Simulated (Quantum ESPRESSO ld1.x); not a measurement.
The numbers below are computed, except where a source is named.
Bk38+, 59 electrons, occupied as [Xe] 4f3 6s2 (not the ground configuration). Code: ld1.x of Quantum ESPRESSO 7.5. Model: Dirac Kohn-Sham, PW91, spin-unpolarised, spherical densities, point nucleus; open shells are shared between the two j in proportion to 2j + 1.

X-ray form factor f0, the Fourier transform of the density (f0(0) = 59):

sin(theta)/lambda (1/angstrom),f0 (electrons)
0.05,58.876
0.1,58.509
0.15,57.908
0.2,57.093
0.25,56.086
0.3,54.914
0.4,52.195
0.5,49.174
0.6,46.060
0.8,40.119
1,34.961
1.25,29.669
1.5,25.470
2,19.563

Time and hardware: the run behind this needed 1.5 s of wall time on one thread (processor not recorded).
